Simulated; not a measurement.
Values are calculated unless marked as measured or tabulated.
Question: These are the eigenvalues of the occupied orbitals of an atom or ion with whole-number occupations (eV). Code: a radial shooting solver on a logarithmic mesh with Libxc functionals. Model: scalar-relativistic Kohn-Sham, SCAN, spin-polarised, spherical densities, finite nucleus; meta-GGA in the generalised Kohn-Sham scheme; Fermi nuclear charge, rms radius of each element as measured or else 0.836 A^(1/3) + 0.57 fm.

| orbital | eigenvalue |
|---|---|
| 1s up | -129272.6 |
| 1s down | -129272.6 |
| 2s up | -24966.50 |
| 2s down | -24966.10 |
| 2p up | -20504.50 |
| 2p down | -20504.08 |
| 3s up | -6730.929 |
| 3s down | -6730.721 |
| 3p up | -5499.971 |
| 3p down | -5499.709 |
| 3d up | -4496.769 |
| 3d down | -4496.341 |
| 4s up | -2081.144 |
| 4s down | -2080.446 |
| 4p up | -1677.200 |
| 4p down | -1676.607 |
| 4d up | -1292.986 |
| 4d down | -1292.274 |
| 4f up | -897.1538 |
| 4f down | -896.3720 |
| 5s up | -786.1207 |
| 5s down | -782.7958 |
| 5p up | -653.1172 |
| 5p down | -649.4632 |
| 5d up | -514.4821 |
| 5d down | -510.8600 |

Which element is it, and in what charge state? The configuration may be excited. Open shells, if any, are filled with parallel spins first.

Answer: Z = 96, curium, charge +20: Cm20+ in [Xe] 4f14 5d8. The list shows which subshells hold electrons but not how many an open one holds; the 1s level, -4750.7 hartree, gives Z - s = 97.5 by -(Z - s)^2/2, which with screening and relativity narrows Z to a few neighbours, and the depths of the outer levels then fix element, charge and occupations together.

Time and hardware: the run behind this needed 0.27 s (wall time) on one thread (processor not recorded).
